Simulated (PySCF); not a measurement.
Compound: C₃H₅F₂O₂Si (doublet state).
Cartesian coordinates in Å at the GFN2-xTB level; atoms count from 1:
```xyz
13
C3H5F2O2Si angstrom
F     -0.898    0.611   -1.828
C     -1.757    0.100   -0.898
F     -2.639    1.079   -0.645
O     -1.125   -0.219    0.240
C     -0.430   -1.473    0.202
C      0.870   -1.488    0.332
O      1.793   -0.635    0.548
Si     1.842    1.007    0.836
H     -2.288   -0.741   -1.386
H     -1.050   -2.335    0.031
H      3.273    1.101    1.087
H      1.399    1.693   -0.371
H      1.006    1.301    1.993
```

The hyperfine couplings belong to this conformer and change with its torsions.

Identity: `O(/[C]=C\OC(F)F)[SiH3]` [radical].

Method: UKS B3LYP, pcH-1 on C F H O Si, non-relativistic, mean-field spin-orbit, GIAO (PySCF). Geometry: GFN2-xTB, one conformer, isolated molecule. Couplings are sensitive to structure, and on GFN2-xTB geometries they can be far from those on DFT ones. The SCF solution wasn't tested for stability.

Problem. Predict the first-order ENDOR lines of F1/F3, H10 and H11/H12/H13 under fast tumbling at B = 1211.1 mT (Q band).

Solution. ν± = |νn ± a/2|, one line for each electron-spin manifold; νn = |g_N| × 7.62259 MHz/T × B.

```json
{"nuclei": "F1/F3", "isotope": "19F", "g_N": "5.2577", "νn (MHz)": "48.54", "a_iso (MHz)": "8.14", "lower line (MHz)": "44.47", "upper line (MHz)": "52.61"}
{"nuclei": "H10", "isotope": "1H", "g_N": "5.5857", "νn (MHz)": "51.57", "a_iso (MHz)": "16.37", "lower line (MHz)": "43.38", "upper line (MHz)": "59.75"}
{"nuclei": "H11/H12/H13", "isotope": "1H", "g_N": "5.5857", "νn (MHz)": "51.57", "a_iso (MHz)": "2.82", "lower line (MHz)": "50.16", "upper line (MHz)": "52.97"}
```

Problem. Which pairs are centred on the nuclear Larmor frequency, and which on half the coupling?

Solution. Centred on νn, since |a| < 2νn: F1/F3, H10 and H11/H12/H13. No pair has |a| > 2νn.

Problem. At what field would the lower line of F1/F3 fall to zero frequency?

Solution. Where νn = |a|/2, that is B = 4.07 MHz/(5.2577 × 7.62259 MHz/T) = 102 mT, as far as first order holds there.

Nuclei that the bonding pattern makes equivalent are averaged, as if the motion that swaps them (rotation, inversion, ring flip) were fast. The three 1H nuclei of mean +2.8 MHz run from -2.9 to 8.0 MHz in the frozen geometry. The 19F value of +8.1 MHz is a mean of couplings from -3.1 to 19.3 MHz in this one geometry, not an average over conformers.

The largest Mulliken spin populations are on C6 (+0.90), C5 (-0.08) and O7 (+0.08). C6 is the only atom above +0.15. The positive populations add up to 1.08 and the negative ones to -0.08, together 2S = 1.

The PySCF run behind this (13 atoms in its input) took 62 s of wall time on one thread of Arm Neoverse V2, with a peak memory of 1 GiB. The host was shared with other jobs, which can slow a run.
